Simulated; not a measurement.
The structure below was handed to an optimiser as a first guess. C3H8Ge2, drawn as [CH][CH2][Ge@H]1[CH2][GeH2]1.

```xyz
13

C      1.9396     0.7079     0.9271
C     -1.4322     0.2580     0.8688
Ge    -1.6248     0.6223    -0.9940
Ge    -0.1907    -1.0137     0.1595
C      1.6555    -0.4283    -0.0353
H      2.9914     1.0457     0.8170
H     -0.9522     1.0839     1.4324
H     -2.3305    -0.2103     1.3206
H     -0.7776     1.7948    -1.5507
H     -2.8082    -0.0826    -1.7045
H     -0.6241    -2.4123    -0.3480
H      2.3323    -1.2798     0.1848
H      1.8214    -0.0856    -1.0778
```
Charge 0, spin multiplicity 1.

### Question
What does the optimisation end at, by PBE0-D3(BJ)/def2-TZVP, restricted?

### Answer
After 36 energy evaluations the energy has fallen by 99.5 kcal/mol and it rearranges, SMILES C=[CH][Ge@H]1[CH2][GeH2]1. Against the intended bonding: No longer counted as bonds: Ge4–C5 (1.95 → 2.88 Å). Newly counted as bonds: C1–Ge4 (2.84 → 1.92 Å). The end point (C1): minimum.

Final geometry:
```xyz
13

C      1.6188    -0.0361     0.1251
C     -1.5981     0.3130     0.9084
Ge    -1.8307     0.9836    -0.9486
Ge    -0.2039    -0.5579    -0.2038
C      2.6444    -0.8758     0.0385
H      1.8000     1.0044     0.3837
H     -1.2486     1.0306     1.6459
H     -2.3829    -0.3277     1.3002
H     -1.4954     2.4640    -1.1522
H     -3.1135     0.5403    -1.6566
H     -0.3676    -2.0633    -0.4447
H      3.6648    -0.5527     0.2243
H      2.5127    -1.9225    -0.2205
```

Another start of this set ends 18.9 kcal/mol lower at this level (bonds 2 C–C, 2 C–Ge, 6 C–H, 1 Ge–Ge, 4 Ge–H; C1). Bonds are judged by distance (1.2 times the sum of covalent radii, 1.32 for bridging hydrogen, 1.5 where pieces are held stiffly; atoms across a flat four-ring of two O, N, S or halogen bridges, and doubly bridged s-block atoms, are not joined).
